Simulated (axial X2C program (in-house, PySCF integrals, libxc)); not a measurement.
ThBr: from Re and ωe to a spectrum

A bond curve at the PBEsol level, with spin–orbit coupling, was computed with an in-house relativistic program for diatomic molecules (basis Th dyall-cv3z [15s17p12d8f5g], Br dyall-cv3z [8s9p6d4f1g] (cores contracted in-house)) for the state Ω = 3/2 (⟨Sz⟩ = -0.43, ⟨Lz⟩ = 1.93 at PBEsol). Its fit gives Re = 2.6325 Å, ωe = 232.2 cm⁻¹, ωexe = 0.432 cm⁻¹ and αe = 1.038e-04 cm⁻¹; the masses are 232.0380 and 78.9183 u. Two-component means X2C with spin–orbit coupling and atomic mean-field Coulomb and Gaunt terms.

Find the reduced mass, Be and the force constant.

From the PBEsol values: μ = 58.8894 u. Be = 16.8576/(μ Re²) = 0.04131 cm⁻¹. k = 5.8918×10⁻⁷ μ ωe² = 1.87 mdyn/Å.

Where do the fundamental and the first overtone lie?

ν(1←0) = ωe − 2ωexe = 231.3 cm⁻¹; ν(2←0) = 2ωe − 6ωexe = 461.8 cm⁻¹.

Estimate De from a Morse curve and compare with the computed well depth of 5.057 eV to Th + Br.

De(Morse) = ωe²/(4ωexe) = 3.869 eV against 5.057 eV computed, a ratio of 0.77. The extrapolation falls short: long-range attraction (ionic or ion–induced dipole) or a change of character along the curve can cause this.

The dipole moment p changes by 3.86 D/Å at Re. What harmonic infrared intensity follows?

I = 42.256 × (dp/dR)²/μ = 11 km/mol.

Estimate the centrifugal constant by the Kratzer relation.

D = 4Be³/ωe² = 5.23e-09 cm⁻¹.

One determinant describes the state; a PBE0 search over occupations chose it and may have missed a lower one. De is counted from the lowest determinant-based energies of the atoms at the same level, without counterpoise correction. Density functionals use the spin component along the axis (collinear). PBE0 can misorder states that lie within some tenths of an eV, so this need not be the ground state of the molecule. The nearest other 2c determinant of the search, Ω = 1/2, lies 0.16 eV up at the distance of the search. Without a current term, density functionals place determinants with orbital angular momentum somewhat too high.

The calculation behind this (2 atoms in its input) needed 28 s (wall time) on 2 threads of Arm Neoverse V1. The host was shared, so the time is rough.
